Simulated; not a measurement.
Kinetic energies: the exact non-interacting value of the Kohn-Sham orbitals and orbital-free approximations, as 100 (|E| - |E exact|)/|E exact|, negative where the magnitude is too small. Species: Se+ [Ar] 3d10 4s2 4p3; Fr4+ [Hg] 6p3; F2+ [He] 2s2 2p3; Nd14+ [Kr] 4d10; Kr29+ [He] 2s2 2p3. All-electron calculation, non-relativistic Kohn-Sham, exchange-only B88, spin-polarised, spherical densities, point nucleus. Program: a radial shooting solver on a logarithmic mesh with Libxc functionals. Every spin shell is full or empty, so the densities are truly spherical. Functionals are evaluated on that one density, not self-consistently.

functional           Se+     Fr4+      F2+    Nd14+    Kr29+
exact (hartree)  2399.66  22472.5  97.5933  9228.34  1954.14
Thomas-Fermi       -6.02    -4.48    -8.76    -5.08    -7.99
von Weizsacker    -52.72   -65.58   -23.10   -60.52   -31.85
TF + vW           +41.26   +29.94   +68.14   +34.39   +60.16
revAPBEK           +0.30    +0.19    +0.79    +0.24    +0.52
Perdew 92          -0.75    -0.65    -0.20    -0.69    -0.40
Thakkar            -0.50    -0.79    +0.15    -0.66    -0.17
Pearson            -1.13    -0.80    -2.85    -0.92    -2.53
LKT               +22.27   +15.43   +42.20   +18.08   +36.56
DePristo-Kress     -0.11    -0.19    -0.54    -0.15    -0.45
Ernzerhof          -0.41    -0.45    +1.14    -0.43    +0.83

Time and hardware: 5 timed runs behind this needed 0.09 to 0.33 s of wall time each (median 0.2 s), on one thread (processor not recorded).
